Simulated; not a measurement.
H4FInO3 (SMILES O.[OH][In]([OH])[F]), singlet, at a GFN2-xTB geometry (such geometries of metal compounds can be far from the true shape) (all electrons, no relativity); the program with SC-NEVPT2/STO-3G, CASSCF(6,4).

Here is a job for the program.
Input:
```yaml
crystal:
  periodic: [false, false, false]
  atoms:
    - {symbol: In, position_ang: [0.10387640, -0.13097658, -0.11638924]}
    - {symbol: F, position_ang: [1.20799444, 1.35050196, 0.58745738]}
    - {symbol: O, position_ang: [0.89721579, -1.87194896, 0.16155692]}
    - {symbol: H, position_ang: [1.60999770, -1.80093634, 0.79549963]}
    - {symbol: O, position_ang: [-1.19386747, 0.18557305, -1.52381122]}
    - {symbol: H, position_ang: [-1.10524780, -0.47772294, -2.20603586]}
    - {symbol: O, position_ang: [-1.40333027, 0.89640788, 1.31667117]}
    - {symbol: H, position_ang: [-2.03058330, 1.21297532, 0.65372794]}
    - {symbol: H, position_ang: [-0.83620485, 1.64876290, 1.53743006]}
basis:
  gaussian:
    orbitals: STO-3G
magnetization: {spin_polarized: false}
correlation: {method: sc_nevpt2, electrons: all, active_space: {window: {electrons: 6, orbitals: 4}}}
```

Output, abridged:

```
Functional definition: HF
719 factors; integrals over basis functions are off by at most 5.4e-5 eV
mean field evaluation 1: about -163393.5415 eV, gradient 3.3e1 eV
mean field evaluation 2: about -163393.6424 eV, gradient 3.3e1 eV
mean field evaluation 4: about -163398.3771 eV, gradient 2.0e0 eV
mean field evaluation 8: about -163398.3972 eV, gradient 2.3e-4 eV
mean field -163398.39718939 eV, -6004.7803412987 hartree, gradient 1.2e-6 eV, S^2 0.000000; 0 other end points of the search recorded, 0 dependent functions left out
reference -163398.39718939 eV, -6004.7803412987 hartree; 43, 43 occupied and 8, 8 virtual orbitals, 719 factors
state -163398.78805307 eV, -6004.7947052740 hartree
state -163398.78805307 eV, -6004.7947052740 hartree; corrected -163402.68786908 eV, -6004.9380208688 hartree
Total energy: -163402.68786908 eV, -6004.9380208688 hartree
```
